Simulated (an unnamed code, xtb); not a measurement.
Molecule: CaF, net charge 0, doublet state. SMILES: [Ca][F]

Atoms: Ca1, F2. Bonds: Ca1-F2.

Optimised bond lengths (Å) and angles (degrees) at several levels: GFN1-xTB with xtb; r2SCAN/def2-TZVP with the unnamed code; MP2/def2-TZVP with the unnamed code. The MP2 run froze the noble-gas cores (10 orbitals), so Ca 3s and 3p are not correlated, which tends to lengthen bonds to calcium.

```tsv
coordinate	GFN1-xTB	r2SCAN/def2-TZVP	MP2/def2-TZVP
Ca1-F2	1.912	1.949	2.008
```
